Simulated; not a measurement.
Task: Species: Th IX. Configuration: [Hg] 6p2. All-electron calculation, non-relativistic Kohn-Sham, LB94 model potential, spin-polarised, spherical densities, point nucleus; open shells are filled with parallel spins first (spin-orbit coupling, left out, can overturn this in heavy ions); relativity is left out, which matters for an element this heavy. Program: a radial shooting solver on a logarithmic mesh with Libxc functionals. Some entries of the table are withheld. Estimate them.

orbital,occ.,eigenvalue (eV),<r> (bohr),<r^2> (bohr^2)
1s up,1,-96292.87,0.01679,0.0003766
1s down,1,-96292.86,0.01679,0.0003766
2s up,1,-16719.74,0.07032,0.005791
2s down,1,-16719.68,0.07032,0.005791
2p up,3,-16174.03,0.05930,0.004252
2p down,3,-16173.94,0.05930,0.004252
3s up,1,-4264.526,0.1753,0.03499
3s down,1,-4264.461,0.1753,0.03500
3p up,3,-3996.910,0.1664,0.03195
3p down,3,-3996.836,0.1664,0.03195
3d up,5,-3495.093,0.1443,0.02423
3d down,5,-3495.030,0.1443,0.02423
4s up,1,-1140.940,0.3767,0.1594
4s down,1,-1140.879,0.3767,0.1594
4p up,3,-1018.221,0.3765,0.1604
4p down,3,-1018.161,0.3765,0.1604
4d up,5,-789.4744,0.3736,0.1602
4d down,5,-789.4222,0.3736,0.1602
4f up,7,-473.9551,0.3624,0.1535
4f down,7,-473.9019,0.3624,0.1535
5s up,1,-326.9446,0.7814,0.6811
5s down,1,-326.8426,0.7824,0.6830
5p up,3,-280.2660,0.8159,0.7454
5p down,3,-280.2480,0.8174,0.7483
5d down,5,-199.2450,0.9100,0.9355
5d up,5,-199.0327,0.9075,0.9304
6s down,1,(1),(2),2.741
6s up,1,(3),(4),2.786
6p down,0,(5),1.689,3.168
6p up,2,(6),1.706,3.228

Result: 
(1) 6s down eigenvalue (eV): -127.8407
(2) 6s down <r> (bohr): 1.573
(3) 6s up eigenvalue (eV): -127.4016
(4) 6s up <r> (bohr): 1.586
(5) 6p down eigenvalue (eV): -111.8735
(6) 6p up eigenvalue (eV): -111.7319

The run behind this needed 0.26 s of wall time on one thread (processor not recorded).
